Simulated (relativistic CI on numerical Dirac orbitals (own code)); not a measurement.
**Forbidden lines of Lv112+**

These numbers are calculated, not measured: Dirac-Coulomb-Breit CI, KLI orbitals optimised for each configuration, a model potential for QED, unscaled Slater integrals (own radial code, finite nucleus).

CI space (outside the closed core 1s2): 2s2, 2s 2p, 2p2, 2p 3s, 2s 3s, 2p 3p, 2s 3p, 2s 3d, 2s 4s, 2s 4p, 2s 4d, 2s 4f, 3s2, 3s 3p, 3p2. Levels of other configurations are missing.

| λ vac (nm) | Lower | Upper | Type | A (s⁻¹) | E lower (Ry) | E upper (Ry) |
| --- | --- | --- | --- | --- | --- | --- |
| 0.02530 | 2s2 1S_0 [1] | 2s 4d 1D_2 [37] | E2 | 1.16e+14 | 0.00 | 3602.41 |
| 0.02543 | 2s 2p 3P°_1 [3] | 2s 4f 3F°_3 [36] | E2 | 7.89e+13 | 18.42 | 3602.36 |
| 0.02561 | 2s 2p 3P°_0 [2] | 2s 4p 3P°_2 [31] | E2 | 7.36e+12 | 15.87 | 3574.28 |
| 0.02563 | 2s 2p 3P°_1 [3] | 2s 4p 3P°_2 [31] | E2 | 1.09e+13 | 18.42 | 3574.28 |
| 0.03064 | 2s2 1S_0 [1] | 2s 3d 1D_2 [26] | E2 | 3.62e+14 | 0.00 | 2974.56 |
| 0.03150 | 2s 2p 3P°_0 [2] | 2s 3p 3P°_2 [19] | E2 | 1.10e+13 | 15.87 | 2908.40 |
| 0.03153 | 2s 2p 3P°_1 [3] | 2s 3p 3P°_2 [19] | M1 | 6.53e+12 | 18.42 | 2908.40 |
| 0.03153 | 2s 2p 3P°_1 [3] | 2s 3p 3P°_2 [19] | E2 | 1.67e+13 | 18.42 | 2908.40 |
| 0.03563 | 2s 2p 3P°_2 [5] | 2s 4f 3F°_4 [39] | E2 | 1.10e+14 | 1056.57 | 3614.33 |
| 0.03581 | 2s 2p 1P°_1 [6] | 2s 4f 1F°_3 [40] | E2 | 9.30e+13 | 1069.92 | 3614.55 |
| 0.03619 | 2s 2p 3P°_2 [5] | 2s 4p 3P°_2 [31] | E2 | 6.86e+12 | 1056.57 | 3574.28 |
| 0.04921 | 2s 2p 3P°_2 [5] | 2s 3p 3P°_2 [19] | E2 | 1.73e+13 | 1056.57 | 2908.40 |
| 0.04957 | 2s 2p 1P°_1 [6] | 2s 3p 3P°_2 [19] | E2 | 7.22e+12 | 1069.92 | 2908.40 |
| 0.05905 | 2s 2p 3P°_2 [5] | 2s 3p 3P°_0 [14] | E2 | 3.48e+13 | 1056.57 | 2599.75 |
| 0.05957 | 2s 2p 1P°_1 [6] | 2s 3p 3P°_0 [14] | M1 | 8.20e+12 | 1069.92 | 2599.75 |
| 0.08756 | 2s 2p 3P°_0 [2] | 2s 2p 3P°_2 [5] | E2 | 3.05e+11 | 15.87 | 1056.57 |
| 0.08778 | 2s 2p 3P°_1 [3] | 2s 2p 3P°_2 [5] | E2 | 4.58e+11 | 18.42 | 1056.57 |
| 0.08778 | 2s 2p 3P°_1 [3] | 2s 2p 3P°_2 [5] | M1 | 1.02e+13 | 18.42 | 1056.57 |

Terms are leading LS components. Brackets give the number of a level in order of energy, since labels repeat. The list gives strong lines, with weight on those to low levels, among the lowest 48 of 58 levels, so that lines to higher ones, which can be the strongest, are missing. Levels whose partners in the same complex of configurations lie outside the list can be far off, and so can their lines. Rates are taken at the computed energies, electric ones in the length gauge.

At this charge energies of transitions that change n are usually good to better than 1 %, and those within a shell (Δn = 0) to a few per cent.

LS names give the leading component of a level, which can be under half, so a name can repeat, a term be missing and a line seem to break the LS rules.

The calculation behind this needed 0.51 s of wall time on one thread (processor not recorded).
